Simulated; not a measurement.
Reactions of `BOC(F)Cl`.

Computed with an electronic-structure code on PBE0-D4/def2-TZVP structures; ΔE is electronic, products minus reactants. CBS: MP2 limit from def2 TZ/QZ plus the TZ coupled-cluster correction, frozen cores. This one scheme is used for every species. Each species was taken in one conformer, which may not be the lowest. Close contacts that the SMILES don't draw, and that count in the energies: O···B 1.81 Å in `BC(O)(F)Cl`.

(1) Order these by ΔE at CCSD(T)/CBS, lowest first. (Best estimate.)
A. `BOC(F)Cl` + `CCCO` → `BOCCC` + `OC(F)Cl`
B. `BOC(F)Cl` + CH₄ → `BOC(C)F` + HCl
C. `BOC(F)Cl` + `C#CN` → `BC#CN` + `OC(F)Cl`
D. `BOC(F)Cl` → `BC(O)(F)Cl`
E. `BOC(F)Cl` → `OB(Cl)CF`
F. `BOC(F)Cl` → `COB(F)Cl`
G. `BOC(F)Cl` → `OC(F)BCl`
H. `BOC(F)Cl` → `OBC(F)Cl`

Largest T1 diagnostic: 0.015, for `BC#CN`.

Results:

(1) F (-3.53 eV), E (-1.97 eV), H (-0.65 eV), B (-0.37 eV), A (-0.28 eV), G (-0.02 eV), C (+0.43 eV), D (+1.60 eV).

Wall times of runs on species here: PBE0-D4/def2-TZVP vibrational analysis (12 runs), 1.5 s to 2.7 min each. They ran on 2 threads of Arm Neoverse V1 or Arm Neoverse V2 (where recorded). Some shared hosts; development build.
